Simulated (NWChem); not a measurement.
System: Ga2H4Cl2; SMILES of its parts [GaH2][Cl].[Cl][GaH2]

Here is an NWChem input.

```
start job
memory heap 200 mb stack 900 mb global 1100 mb
geometry units angstroms noautoz
  Ga     0.000000    -1.692446     0.000000
  Ga     0.000000     1.692446     0.000000
  Cl     1.697150     0.000000     0.000000
  H      0.000000    -2.301006     1.441894
  H      0.000000    -2.301006    -1.441894
  Cl    -1.697150     0.000000     0.000000
  H      0.000000     2.301006     1.441894
  H      0.000000     2.301006    -1.441894
end
basis spherical
  Ga library 3-21g
  Cl library 3-21g
  H library 3-21g
end
dft
  xc xcamb88 1.00 lyp 0.81 vwn_5 0.19 hfexch 1.00
  cam 0.33 cam_alpha 0.19 cam_beta 0.46
  iterations 150
  mulliken
end
task dft gradient
```

NWChem printed, in part:

```
             Northwest Computational Chemistry Package (NWChem) 7.3.0
             --------------------------------------------------------

 D2H symmetry detected

                             Geometry "geometry" -> ""
                             -------------------------

 Output coordinates in angstroms (scale by  1.889725989 to convert to a.u.)

  No.       Tag          Charge          X              Y              Z
 ---- ---------------- ---------- -------------- -------------- --------------
    1 Ga                  31.0000     0.00000000    -1.69244600     0.00000000
    2 Ga                  31.0000     0.00000000     1.69244600     0.00000000
    3 Cl                  17.0000     1.69715000     0.00000000     0.00000000
    4 H                    1.0000     0.00000000    -2.30100600     1.44189400
    5 H                    1.0000     0.00000000    -2.30100600    -1.44189400
    6 Cl                  17.0000    -1.69715000     0.00000000     0.00000000
    7 H                    1.0000     0.00000000     2.30100600     1.44189400
    8 H                    1.0000     0.00000000     2.30100600    -1.44189400

 Effective nuclear repulsion energy (a.u.)     741.3547318616

      Symmetry information
      --------------------

 Group name             D2h
 Group number             26
 Group order               8
 No. of unique centers     3

                                 NWChem DFT Module
                                 -----------------

 Summary of "ao basis" -> "ao basis" (spherical)
 ------------------------------------------------------------------------------
       Tag                 Description            Shells   Functions and Types
 ---------------- ------------------------------  ------  ---------------------
 Ga                          3-21g                  10       22   5s4p1d
 Cl                          3-21g                   7       13   4s3p
 H                           3-21g                   2        2   2s

      Symmetry analysis of basis
      --------------------------

        ag         20
        au          1
        b1g         8
        b1u        10
        b2g         4
        b2u        16
        b3g         7
        b3u        12

            General Information
            -------------------
          SCF calculation type: DFT
          Wavefunction type:  closed shell.
          No. of atoms     :     8
          No. of electrons :   100
           Alpha electrons :    50
            Beta electrons :    50
          Charge           :     0
          Spin multiplicity:     1
          Use of symmetry is: on ; symmetry adaption is: on
          Maximum number of iterations: 150
          AO basis - number of functions:    78
                     number of shells:    42
          Convergence on energy requested:  1.00D-06
          Convergence on density requested:  1.00D-05
          Convergence on gradient requested:  5.00D-04

              XC Information
              --------------
                     Hartree-Fock (Exact) Exchange  1.000
                   CAM-Becke88 Exchange Functional  1.000
                      VWN V Correlation Functional  0.190 local
              Lee-Yang-Parr Correlation Functional  0.810

           Range-Separation Parameters
           ---------------------------
           Alpha           :  0.19
           Beta            :  0.46
           Gamma           :  0.33
           Short-Range HF  :     F

             Grid Information
             ----------------
          Grid used for XC integration:  medium
          Radial quadrature: Mura-Knowles
          Angular quadrature: Lebedev.
          Tag              B.-S. Rad. Rad. Pts. Rad. Cut. Ang. Pts.
          ---              ---------- --------- --------- ---------
          Ga                  1.30      112          12.0       590
          Cl                  1.00       88           9.0       590
          H                   0.35       45          12.0       434
          Grid pruning is: on
          Number of quadrature shells:   245
          Spatial weights used:  Erf1

      Superposition of Atomic Density Guess
      -------------------------------------

 Sum of atomic energies:       -4744.14247967

      Non-variational initial energy
      ------------------------------

 Total energy =   -4744.856746
 1-e energy   =   -8100.440975
 2-e energy   =    2614.229496
 HOMO         =      -0.339473
 LUMO         =       0.031537

      Symmetry analysis of molecular orbitals - initial
      -------------------------------------------------

  Numbering of irreducible representations:

     1 ag          2 au          3 b1g         4 b1u         5 b2g
     6 b2u         7 b3g         8 b3u

  Orbital symmetries:

     1 ag          2 b2u         3 ag          4 b3u         5 ag
     6 b2u         7 b1u         8 b3g         9 ag         10 b2u
    11 b3u        12 b1g        13 ag         14 b3u        15 b2u
    16 b1g        17 b3u        18 ag         19 b1u        20 b2g
    21 ag         22 b2u        23 b1u        24 b3g        25 ag
    26 b2u        27 b1g        28 b3u        29 ag         30 b3u
    31 ag         32 b2u        33 b1u        34 b3g        35 b1g
    36 b2g        37 au         38 b2u        39 ag         40 b3u
    41 b2u        42 ag         43 b1g        44 b1u        45 ag
    46 b2g        47 b3u        48 b2u        49 b3g        50 b1u
    51 b3u        52 ag         53 b2u        54 b1g        55 ag
    56 b2u        57 b1u        58 ag         59 b3g        60 b2u

     ---------------------------------------------
      Total Density - Mulliken Population Analysis
     ---------------------------------------------

    Atom       Charge   Shell Charges
 -----------   ------   -------------------------------------------------------
    1 Ga  31    30.07   2.00  2.00  6.00  2.00  5.95  0.78  0.80  0.35  0.25  9.96
    2 Ga  31    30.07   2.00  2.00  6.00  2.00  5.95  0.78  0.80  0.35  0.25  9.96
    3 Cl  17    17.60   2.00  1.96  5.91  1.12  3.12  0.89  2.60
    4 H    1     1.16   0.40  0.77
    5 H    1     1.16   0.40  0.77
    6 Cl  17    17.60   2.00  1.96  5.91  1.12  3.12  0.89  2.60
    7 H    1     1.16   0.40  0.77
    8 H    1     1.16   0.40  0.77

   convergence    iter        energy       DeltaE   RMS-Dens  Diis-err
 ---------------- ----- ----------------- --------- --------- ---------
 d= 0,ls=0.0,diis     1  -4749.4544616344 -5.49D+03  1.10D-02  4.04D-01
 d= 0,ls=0.0,diis     2  -4749.5072437891 -5.28D-02  3.13D-03  2.88D-02
 d= 0,ls=0.0,diis     3  -4749.5109791178 -3.74D-03  1.01D-03  6.97D-03
 d= 0,ls=0.0,diis     4  -4749.5119639749 -9.85D-04  1.68D-04  8.54D-05
 d= 0,ls=0.0,diis     5  -4749.5119791713 -1.52D-05  3.70D-05  2.59D-06
 d= 0,ls=0.0,diis     6  -4749.5119799194 -7.48D-07  3.20D-06  9.14D-09

         Total DFT energy =    -4749.511979919413
      One electron energy =    -8096.415782013611
           Coulomb energy =     2813.844009258718
    Exchange-Corr. energy =     -208.294939026094
 Nuclear repulsion energy =      741.354731861574

 Numeric. integr. density =      100.000055223207

                  Occupations of the irreducible representations
                  ----------------------------------------------

                     irrep           alpha         beta
                     --------     --------     --------
                     ag               13.0         13.0
                     au                1.0          1.0
                     b1g               5.0          5.0
                     b1u               6.0          6.0
                     b2g               3.0          3.0
                     b2u              10.0         10.0
                     b3g               4.0          4.0
                     b3u               8.0          8.0

                       DFT Final Molecular Orbital Analysis
                       ------------------------------------

 Vector   48  Occ=2.000000D+00  E=-3.982664D-01  Symmetry=b2u
              MO Center= -3.4D-15, -1.5D-14,  1.3D-16, r^2= 5.8D+00
   Bfn.  Coefficient  Atom+Function         Bfn.  Coefficient  Atom+Function
  ----- ------------  ---------------      ----- ------------  ---------------
    52      0.338925  3 Cl py                69      0.338925  6 Cl py
    56      0.276455  3 Cl py                73      0.276455  6 Cl py
    12     -0.158238  1 Ga py                34     -0.158238  2 Ga py
    48     -0.157578  3 Cl py                65     -0.157578  6 Cl py
    59      0.145768  4 H  s                 61      0.145768  5 H  s

 Vector   49  Occ=2.000000D+00  E=-3.961504D-01  Symmetry=b3g
              MO Center=  1.7D-17,  9.6D-15,  2.3D-16, r^2= 7.1D+00
   Bfn.  Coefficient  Atom+Function         Bfn.  Coefficient  Atom+Function
  ----- ------------  ---------------      ----- ------------  ---------------
    13      0.277469  1 Ga pz                35     -0.277469  2 Ga pz
    59      0.190804  4 H  s                 61     -0.190804  5 H  s
    76     -0.190804  7 H  s                 78      0.190804  8 H  s
    58      0.151495  4 H  s                 60     -0.151495  5 H  s
    75     -0.151495  7 H  s                 77      0.151495  8 H  s

 Vector   50  Occ=2.000000D+00  E=-3.632728D-01  Symmetry=b1u
              MO Center= -2.1D-15,  1.8D-15, -5.0D-16, r^2= 6.2D+00
   Bfn.  Coefficient  Atom+Function         Bfn.  Coefficient  Atom+Function
  ----- ------------  ---------------      ----- ------------  ---------------
    53      0.290261  3 Cl pz                70      0.290261  6 Cl pz
    57      0.255528  3 Cl pz                74      0.255528  6 Cl pz
    59     -0.201051  4 H  s                 61      0.201051  5 H  s
    76     -0.201051  7 H  s                 78      0.201051  8 H  s
    13     -0.187037  1 Ga pz                35     -0.187037  2 Ga pz

 Vector   51  Occ=0.000000D+00  E=-5.104961D-03  Symmetry=b3u
              MO Center=  1.0D-14,  1.7D-14, -3.9D-17, r^2= 8.3D+00
   Bfn.  Coefficient  Atom+Function         Bfn.  Coefficient  Atom+Function
  ----- ------------  ---------------      ----- ------------  ---------------
    15      0.567232  1 Ga px                37      0.567232  2 Ga px
    54     -0.465139  3 Cl s                 71      0.465139  6 Cl s
    11      0.349035  1 Ga px                33      0.349035  2 Ga px
     7     -0.138341  1 Ga px                29     -0.138341  2 Ga px
    55      0.108989  3 Cl px                72      0.108989  6 Cl px

 Vector   52  Occ=0.000000D+00  E= 2.635389D-02  Symmetry=ag
              MO Center= -5.2D-15,  1.3D-15,  6.2D-18, r^2= 7.0D+00
   Bfn.  Coefficient  Atom+Function         Bfn.  Coefficient  Atom+Function
  ----- ------------  ---------------      ----- ------------  ---------------
    16      0.594737  1 Ga py                38     -0.594737  2 Ga py
    54     -0.530144  3 Cl s                 71     -0.530144  6 Cl s
    55      0.369920  3 Cl px                72     -0.369920  6 Cl px
    12      0.261437  1 Ga py                34     -0.261437  2 Ga py
    51      0.223557  3 Cl px                68     -0.223557  6 Cl px

 Vector   53  Occ=0.000000D+00  E= 2.708624D-02  Symmetry=b2u
              MO Center= -1.8D-16, -2.8D-16,  4.7D-19, r^2= 8.7D+00
   Bfn.  Coefficient  Atom+Function         Bfn.  Coefficient  Atom+Function
  ----- ------------  ---------------      ----- ------------  ---------------
    16      0.823939  1 Ga py                38      0.823939  2 Ga py
    10      0.458695  1 Ga s                 32     -0.458695  2 Ga s
    12      0.337494  1 Ga py                34      0.337494  2 Ga py
    14      0.334736  1 Ga s                 36     -0.334736  2 Ga s
    56      0.312506  3 Cl py                73      0.312506  6 Cl py

     ---------------------------------------------
      Total Density - Mulliken Population Analysis
     ---------------------------------------------

    Atom       Charge   Shell Charges
 -----------   ------   -------------------------------------------------------
    1 Ga  31    30.40   2.00  2.00  6.00  1.99  5.95  0.92  1.21  0.22  0.19  9.93
    2 Ga  31    30.40   2.00  2.00  6.00  1.99  5.95  0.92  1.21  0.22  0.19  9.93
    3 Cl  17    17.45   2.00  1.95  5.89  1.14  3.09  0.91  2.47
    4 H    1     1.07   0.40  0.67
    5 H    1     1.07   0.40  0.67
    6 Cl  17    17.45   2.00  1.95  5.89  1.14  3.09  0.91  2.47
    7 H    1     1.07   0.40  0.67
    8 H    1     1.07   0.40  0.67

     -------------------------------------------
      Total Density - Lowdin Population Analysis
     -------------------------------------------

    Atom       Charge   Shell Charges
 -----------   ------   -------------------------------------------------------
    1 Ga  31    30.68   2.00  2.00  5.99  1.98  5.87  0.70  1.21  0.39  0.60  9.94
    2 Ga  31    30.68   2.00  2.00  5.99  1.98  5.87  0.70  1.21  0.39  0.60  9.94
    3 Cl  17    17.21   2.00  1.95  5.84  1.02  2.98  0.83  2.59
    4 H    1     1.06   0.42  0.64
    5 H    1     1.06   0.42  0.64
    6 Cl  17    17.21   2.00  1.95  5.84  1.02  2.98  0.83  2.59
    7 H    1     1.06   0.42  0.64
    8 H    1     1.06   0.42  0.64

     Multipole analysis of the density
     ---------------------------------

     L   x y z        total         alpha         beta         nuclear
     -   - - -        -----         -----         ----         -------
     0   0 0 0     -0.000000    -50.000000    -50.000000    100.000000

     1   1 0 0      0.000000      0.000000      0.000000      0.000000
     1   0 1 0     -0.000000     -0.000000     -0.000000      0.000000
     1   0 0 1      0.000000      0.000000      0.000000      0.000000

     2   2 0 0    -50.683502   -200.200372   -200.200372    349.717243
     2   1 1 0     -0.000000     -0.000000     -0.000000      0.000000
     2   1 0 1      0.000000      0.000000      0.000000      0.000000
     2   0 2 0    -41.764307   -375.791789   -375.791789    709.819272
     2   0 1 1      0.000000      0.000000      0.000000      0.000000
     2   0 0 2    -48.778549    -39.238177    -39.238177     29.697804

            General Information
            -------------------
          SCF calculation type: DFT
          Wavefunction type:  closed shell.
          No. of atoms     :     8
          No. of electrons :   100
           Alpha electrons :    50
            Beta electrons :    50
          Charge           :     0
          Spin multiplicity:     1
          Use of symmetry is: on ; symmetry adaption is: on
          Maximum number of iterations: 150
          This is a Direct SCF calculation.
          AO basis - number of functions:    78
                     number of shells:    42
          Convergence on energy requested:  1.00D-06
          Convergence on density requested:  1.00D-05
          Convergence on gradient requested:  5.00D-04

[...]

                         DFT ENERGY GRADIENTS

    atom               coordinates                        gradient
                 x          y          z           x          y          z
   1 Ga      0.000000  -3.198259   0.000000    0.000000   0.012069   0.000000
   2 Ga      0.000000   3.198259   0.000000    0.000000  -0.012069  -0.000000
   3 Cl      3.207148   0.000000   0.000000    0.003532   0.000000   0.000000
   4 H       0.000000  -4.348271   2.724785    0.000000  -0.001869   0.008257
   5 H       0.000000  -4.348271  -2.724785    0.000000  -0.001869  -0.008257
   6 Cl     -3.207148   0.000000   0.000000   -0.003532   0.000000   0.000000
   7 H       0.000000   4.348271   2.724785    0.000000   0.001869   0.008257
   8 H       0.000000   4.348271  -2.724785    0.000000   0.001869  -0.008257
```

Level: CAM-B3LYP/3-21G. All runs use the structure optimised with PBE-D3(BJ)/def2-SVP.
